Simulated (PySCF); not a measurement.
# Shifts of the heteroatoms

Bonds (- single, = double, # triple, : aromatic): N1#C2 1.147 Å, C2-C3 1.469 Å, C3-F4 1.332 Å, C3-F5 1.332 Å, C3-Br6 1.935 Å.

How the numbers were obtained: shielding tensors at B97-2/pcSseg-2 (GIAO), geometry: PBE0-D3(BJ)/def2-TZVP, in PySCF 2.14 (no relativistic terms, single conformer, no solvent, fast rotation and ring inversion assumed for equivalent nuclei).

(1) Where does 19F resonate?

(2) Where does 15N resonate?

Results:

(1) 
| atoms | environment | σ (ppm) | δ (ppm) |
| --- | --- | --- | --- |
| F4/F5 | fluorine of a CF2 group | 225.6 | -41.1 |

Shieldings were converted by a linear fit to measured shifts: 19F: δ = 163.32 − 0.949σ +9.6 on sp3 carbon (rms 4.2 ppm, 161 shifts, 5.7 ppm with the 8 outliers that the fit left out vs CFCl3, solution or neat liquid). Occasional misses reach two or three times the rms, and more in compound classes unlike the fitted ones.

On a 600 MHz spectrometer 19F resonates near 564.6 MHz, so 1 ppm is 564.6 Hz.

(2) 
```json
{"atoms": "N1", "environment": "nitrile nitrogen", "σ (ppm)": "-45.9", "δ (ppm)": "-107.5"}
```

Shieldings were converted by a linear fit to measured shifts: 15N: δ = -149.73 − 0.920σ (rms 6.4 ppm, 44 shifts vs CH3NO2, solution or neat liquid). Occasional misses reach two or three times the rms, and more in compound classes unlike the fitted ones.

On a 500 MHz spectrometer 15N resonates near 50.7 MHz, so 1 ppm is 50.7 Hz.

Relativistic effects, spin–orbit coupling among them, are left out; they matter for Br and for the light atoms bonded to it.

The B97-2/pcSseg-2 NMR shielding run behind this (6 atoms in its input) took 24 s of wall time on one thread of Arm Neoverse V2, with a peak memory of 0.98 GiB. The host was shared with other jobs.
